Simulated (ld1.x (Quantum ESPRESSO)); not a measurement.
**Building the TM potential for arsenic (As) (PBE, scalar-relativistic).**

The input file (ld1.x (Quantum ESPRESSO) 7.5):

```
&input
   title='As', zed=33., rel=1, dft='PBE', iswitch=3,
   config='[Ar] 3d10 4s2 4p2',
   nld=3, rlderiv=1.80, eminld=-6.0, emaxld=5.0, deld=0.02
 /
 &inputp
   pseudotype=2, tm=.true., lloc=-1, rcloc=0.65,
   nlcc=.true., new_core_ps=.true., rcore=0.70,
   file_pseudopw='As.UPF', file_wfcaegen='ae.wfc', file_wfcncgen='nc.wfc', file_beta='beta', file_chi='chi'
 /
3
4S  1  0   2.00   0.00  1.35  1.35  0.0
4P  2  1   2.00   0.00  1.65  1.65  0.0
3D  3  2  10.00   0.00  0.85  0.85  0.0
 &test
   configts(1)='3d10 4s2 4p2'
 /
```

Command:

```bash
ld1.x < As.in > As.out
```

Output (shortened: banner, matrices, multipoles, cross overlaps and the repeated all-electron block are left out):

```
Program LD1 v.7.5
     --------------------------- All-electron run ----------------------------

     As
     scalar relativistic calculation

     atomic number is 33.00
     dft =PBE   lsd =0 sic =0 latt =0  beta=0.20 tr2=1.0E-14
     Exchange-correlation= PBE
                           (   1   4   3   4   0   0   0)
     mesh =1209 r(mesh) =  99.83237 a.u. xmin = -7.00 dx = 0.01250
     1 Ry =  13.60569312 eV, c = 137.03599908

     n l     nl                  e(Ry)          e(Ha)          e(eV)
     1 0     1S 1( 2.00)      -862.0959      -431.0479    -11729.4121
     2 0     2S 1( 2.00)      -109.9955       -54.9977     -1496.5648
     2 1     2P 1( 6.00)       -96.5381       -48.2690     -1313.4676
     3 0     3S 1( 2.00)       -14.7055        -7.3527      -200.0783
     3 1     3P 1( 6.00)       -10.5433        -5.2717      -143.4494
     3 2     3D 1(10.00)        -3.7043        -1.8521       -50.3991
     4 0     4S 1( 2.00)        -1.7166        -0.8583       -23.3551
     4 1     4P 1( 2.00)        -0.9804        -0.4902       -13.3395

     final scf error:  8.2E-15 reached in  36 iterations

     Etot =   -4520.944389 Ry,   -2260.472195 Ha,  -61510.581986 eV

     Ekin =    4608.048534 Ry,    2304.024267 Ha,   62695.694245 eV
     Encl =  -10874.869791 Ry,   -5437.434895 Ha, -147960.141122 eV
     Eh   =    1912.576711 Ry,     956.288355 Ha,   26021.931798 eV
     Exc  =    -166.699843 Ry,     -83.349921 Ha,   -2268.066907 eV

     normalization and overlap integrals

     s(1S/1S) =  1.000000  <r> =   0.0455  <r2> =    0.0028  r(max) =   0.0296
     s(2S/2S) =  1.000000  <r> =   0.2028  <r2> =    0.0485  r(max) =   0.1701
     s(2P/2P) =  1.000000  <r> =   0.1772  <r2> =    0.0385  r(max) =   0.1358
     s(3S/3S) =  1.000000  <r> =   0.5982  <r2> =    0.4125  r(max) =   0.5239
     s(3P/3P) =  1.000000  <r> =   0.6171  <r2> =    0.4475  r(max) =   0.5239
     s(3D/3D) =  1.000000  <r> =   0.6773  <r2> =    0.5797  r(max) =   0.4740
     s(4S/4S) =  1.000000  <r> =   1.8749  <r2> =    4.0210  r(max) =   1.5936
     s(4P/4P) =  1.000000  <r> =   2.3132  <r2> =    6.2065  r(max) =   1.8984

     ------------------------ End of All-electron run ------------------------

     --------------------- Generating NC pseudopotential ---------------------

      Generating local potential from pseudized AE potential:
      Matching radius rcloc =   0.6500

      Local pseudo, rcloc= 0.656 Estimated cut-off energy=    56.49 Ry

      Computing core charge for nlcc:

       r > 0.71 : true rho core
      Core charge pseudized with two Bessel functions
      Integrated core pseudo-charge :  10.62

      Wfc   4S  rcut= 1.355  Using Troullier-Martins method

      Wfc   4P  rcut= 1.654  Using Troullier-Martins method

      Wfc   3D  rcut= 0.842  Using Troullier-Martins method

     ------------------- End of pseudopotential generation -------------------

     Computing logarithmic derivative in   1.79456
     Computing logarithmic derivative in   1.79456
     Computing the partial wave expansion
     R is outside the sphere for l=    0 j= 0.00
     R is outside the sphere for l=    1 j= 0.00
     R is outside the sphere for l=    2 j= 0.00

     ---------------------- Testing the pseudopotential ----------------------

     As
     scalar relativistic calculation

     atomic number is 33.00   valence charge is 15.00
     dft =PBE   lsd =0 sic =0 latt =0  beta=0.20 tr2=1.0E-14
     mesh =1209 r(mesh) =  99.83237 xmin = -7.00 dx = 0.01250

     n l     nl             e AE (Ry)        e PS (Ry)    De AE-PS (Ry)
     3 2     3D   1(10.00)       -3.70427       -3.70432        0.00006
     1 0     4S   1( 2.00)       -1.71657       -1.71657        0.00000
     2 1     4P   1( 2.00)       -0.98044       -0.98043       -0.00000

     eps = 4.3E-16  iter =  6

     Etot =   -4520.944389 Ry,   -2260.472195 Ha,  -61510.581986 eV
     Etotps =  -252.242017 Ry,    -126.121008 Ha,   -3431.927471 eV

     Ekin =     300.689891 Ry,     150.344945 Ha,    4091.094380 eV
     Encl =    -618.057967 Ry,    -309.028983 Ha,   -8409.107028 eV
     Ehrt =     184.666415 Ry,      92.333207 Ha,    2512.514568 eV
     Ecxc =     -65.363405 Ry,     -32.681702 Ha,    -889.314425 eV
     (Ecc =     -29.069093 Ry,     -14.534546 Ha,    -395.505152 eV)
     Epseu=     -54.176951 Ry,     -27.088475 Ha,    -737.114966 eV

     ---------------------- End of pseudopotential test ----------------------
```

Note: ghost states, extra bound levels that the all-electron valence spectrum of the same l lacks: s at -418.5 eV, p at -108.5 eV. A true bound ghost makes a file unfit for plane-wave use.

Generation and configuration tests took about 1.6 s on one core of a shared server CPU.

Transferability test of the new file with ld1.x, input:

```
&input
   title='As', zed=33., rel=1, dft='PBE', iswitch=2,
   config='[Ar] 3d10 4s2 4p2'
 /
 &test
   file_pseudo='As.UPF', nconf=8,
   configts(1)='3d10 4s2 4p2',
   configts(2)='3d10 4s2 4p3',
   configts(3)='3d10 4s2 4p1',
   configts(4)='3d10 4s2 4p0',
   configts(5)='3d9 4s2 4p4',
   configts(6)='3d10 4s1 4p3',
   configts(7)='3d9 4s2 4p3',
   configts(8)='3d10 4s1 4p4'
 /
```

```bash
ld1.x < As.test.in > As.test.out
```

Pseudopotential blocks of its output, shortened (energy terms left out; the distinct warnings before each block abridged to one line each):

```
     ---------------------- Testing the pseudopotential ----------------------

     n l     nl             e AE (Ry)        e PS (Ry)    De AE-PS (Ry)
     3 2     3D   1(10.00)       -3.70427       -3.70432        0.00006
     1 0     4S   1( 2.00)       -1.71657       -1.71657        0.00000
     2 1     4P   1( 2.00)       -0.98044       -0.98043       -0.00000

     eps = 9.0E-15  iter =  8

     Etot =   -4520.944389 Ry,   -2260.472195 Ha,  -61510.581986 eV
     Etotps =  -252.242018 Ry,    -126.121009 Ha,   -3431.927492 eV

     ---------------------- End of pseudopotential test ----------------------

          ---------------------- Testing the pseudopotential ----------------------

     n l     nl             e AE (Ry)        e PS (Ry)    De AE-PS (Ry)
     3 2     3D   1(10.00)       -2.98741       -2.99253        0.00512  !
     1 0     4S   1( 2.00)       -1.06528       -1.06554        0.00025
     2 1     4P   1( 3.00)       -0.38182       -0.38191        0.00010

     eps = 6.4E-15  iter = 10

     Etot =   -4521.616832 Ry,   -2260.808416 Ha,  -61519.731037 eV
     Etotps =  -252.914619 Ry,    -126.457310 Ha,   -3441.078695 eV
     dEtot_ae =      -0.672443 Ry
     dEtot_ps =      -0.672601 Ry,   Delta E=       0.000158 Ry

     ---------------------- End of pseudopotential test ----------------------

          ---------------------- Testing the pseudopotential ----------------------

     n l     nl             e AE (Ry)        e PS (Ry)    De AE-PS (Ry)
     3 2     3D   1(10.00)       -4.55237       -4.54277       -0.00961  !
     1 0     4S   1( 2.00)       -2.45831       -2.45792       -0.00039
     2 1     4P   1( 1.00)       -1.66610       -1.66586       -0.00024

     eps = 2.4E-15  iter =  9

     Etot =   -4519.627442 Ry,   -2259.813721 Ha,  -61492.664003 eV
     Etotps =  -250.924992 Ry,    -125.462496 Ha,   -3414.008434 eV
     dEtot_ae =       1.316947 Ry
     dEtot_ps =       1.317026 Ry,   Delta E=      -0.000079 Ry

     ---------------------- End of pseudopotential test ----------------------

          ---------------------- Testing the pseudopotential ----------------------

     n l     nl             e AE (Ry)        e PS (Ry)    De AE-PS (Ry)
     3 2     3D   1(10.00)       -5.50623       -5.48180       -0.02443  !
     1 0     4S   1( 2.00)       -3.26556       -3.26491       -0.00065
     2 1     4P   1( 0.00)       -2.41608       -2.41561       -0.00047

     eps = 1.1E-15  iter =  9

     Etot =   -4517.591313 Ry,   -2258.795657 Ha,  -61464.961066 eV
     Etotps =  -248.888941 Ry,    -124.444470 Ha,   -3386.306549 eV
     dEtot_ae =       3.353076 Ry
     dEtot_ps =       3.353077 Ry,   Delta E=      -0.000002 Ry

     ---------------------- End of pseudopotential test ----------------------

          Warning: n=2, l=1 expected 0 nodes, found 1
     ---------------------- Testing the pseudopotential ----------------------

     n l     nl             e AE (Ry)        e PS (Ry)    De AE-PS (Ry)
     3 2     3D   1( 9.00)       -3.77219       -3.87467        0.10248  !
     1 0     4S   1( 2.00)       -1.23125       -1.23255        0.00130
     2 1     4P   1( 4.00)       -0.47511       -0.47116       -0.00394

     eps = 4.8E-15  iter = 19

     Etot =   -4518.669653 Ry,   -2259.334826 Ha,  -61479.632622 eV
     Etotps =  -249.914265 Ry,    -124.957132 Ha,   -3400.256796 eV
     dEtot_ae =       2.274736 Ry
     dEtot_ps =       2.327753 Ry,   Delta E=      -0.053017 Ry

     ---------------------- End of pseudopotential test ----------------------

          ---------------------- Testing the pseudopotential ----------------------

     n l     nl             e AE (Ry)        e PS (Ry)    De AE-PS (Ry)
     3 2     3D   1(10.00)       -3.82638       -3.82890        0.00252
     1 0     4S   1( 1.00)       -1.78309       -1.78330        0.00021
     2 1     4P   1( 3.00)       -1.03360       -1.03350       -0.00011

     eps = 7.8E-15  iter = 14

     Etot =   -4520.201533 Ry,   -2260.100767 Ha,  -61500.474919 eV
     Etotps =  -251.498964 Ry,    -125.749482 Ha,   -3421.817723 eV
     dEtot_ae =       0.742856 Ry
     dEtot_ps =       0.743054 Ry,   Delta E=      -0.000199 Ry

     ---------------------- End of pseudopotential test ----------------------

          BEWARE! Errors in PS-KS equations
     Warning: n=1, l=0 expected 0 nodes, found 2
     Warning: n=3, l=2 expected 0 nodes, found 2
     ---------------------- Testing the pseudopotential ----------------------

     n l     nl             e AE (Ry)        e PS (Ry)    De AE-PS (Ry)
     3 2     3D   1( 9.00)       -4.53032       -0.63873       -3.89159  !
     1 0     4S   1( 2.00)       -1.92242       -0.21897       -1.70345  !
     2 1     4P   1( 3.00)       -1.11857       -0.33557       -0.78300  !

     eps = 5.1E-15  iter = 51

     Etot =   -4517.880920 Ry,   -2258.940460 Ha,  -61468.901362 eV
     Etotps =   -36.262278 Ry,     -18.131139 Ha,    -493.373431 eV
     dEtot_ae =       3.063469 Ry
     dEtot_ps =     215.979740 Ry,   Delta E=    -212.916270 Ry

     ---------------------- End of pseudopotential test ----------------------

          ---------------------- Testing the pseudopotential ----------------------

     n l     nl             e AE (Ry)        e PS (Ry)    De AE-PS (Ry)
     3 2     3D   1(10.00)       -3.10880       -3.11576        0.00696  !
     1 0     4S   1( 1.00)       -1.12970       -1.13008        0.00038
     2 1     4P   1( 4.00)       -0.42908       -0.42908       -0.00000

     eps = 9.2E-15  iter =  7

     Etot =   -4520.924689 Ry,   -2260.462344 Ha,  -61510.313946 eV
     Etotps =  -252.222166 Ry,    -126.111083 Ha,   -3431.657388 eV
     dEtot_ae =       0.019701 Ry
     dEtot_ps =       0.019852 Ry,   Delta E=      -0.000152 Ry

     ---------------------- End of pseudopotential test ----------------------
```
